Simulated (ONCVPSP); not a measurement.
## Cutoff test, Cm (Z = 96), ONCV

* Element: curium
* Generator: ONCVPSP 4.0.1
* Type: optimised norm-conserving Vanderbilt (ONCV)
* Functional: PBE
* Relativity: scalar-relativistic
* Frozen core: [Xe] 4f14 5d10
* Valence charge: 18
* Reference configuration: 5f7 6s2 6p6 6d1 7s1.75 (charge +0.25)
* Partial waves: 6s+7s: rc 2.15 bohr, ncon 4, nbas 7, qcut 5.3 1/bohr, 2 projectors; 6p: rc 2.30 bohr, ncon 3, nbas 6, qcut 6.5 1/bohr, 2 projectors, debl 2.8 Ha; 6d: rc 3.40 bohr, ncon 3, nbas 8, qcut 4.6 1/bohr, 1 projector; 5f: rc 1.25 bohr, ncon 4, nbas 9, qcut 16.1 1/bohr, 2 projectors, debl 0.5 Ha
* Local potential: polynomial inside 0.85 bohr (lpopt 3, dvloc0 0 Ha)
* Core correction: polynomial model core, fcfact 0.2

**Question.** For each optimised wave give the share of its norm inside rc, the residual kinetic energy above qcut (Ha) and the cutoffs (Ha) for errors of 10, 1, 0.1 and 0.01 mHa per electron.

**Answer.**

| wave | norm inside rc | residual KE | 10 mHa | 1 mHa | 0.1 mHa | 0.01 mHa |
| --- | --- | --- | --- | --- | --- | --- |
| 6s | 0.956 | 2.6e-05 | 8.3 | 10.8 | 13.1 | 22.3 |
| 7s | 0.072 | 3.5e-05 | 6.7 | 10.4 | 13.1 | 20.5 |
| 6p | 0.866 | 4.5e-07 | 8.9 | 13.2 | 16.1 | 18.4 |
| p projector 2 | 0.171 | 1.4e-06 | 10.2 | 14.9 | 17.6 | 19.5 |
| 6d | 0.671 | 8.7e-09 | 4.0 | 5.6 | 7.0 | 8.2 |
| 5f | 0.605 | 1.2e-08 | 62.5 | 78.4 | 91.7 | 102.8 |
| f projector 2 | 0.011 | 1.2e-10 | 31.6 | 51.2 | 69.0 | 84.2 |

The occupied waves need 78 Ha and 92 Ha for 1 and 0.1 mHa. Note: ghosts flagged at negative energy: s at -379.0 eV, p at -156.8 eV, d at -89.0 eV; no localised positive-energy state flagged. A true bound ghost makes a file unfit for plane-wave use.

The ONCVPSP run behind this took 6.2 s on one thread (processor not recorded).
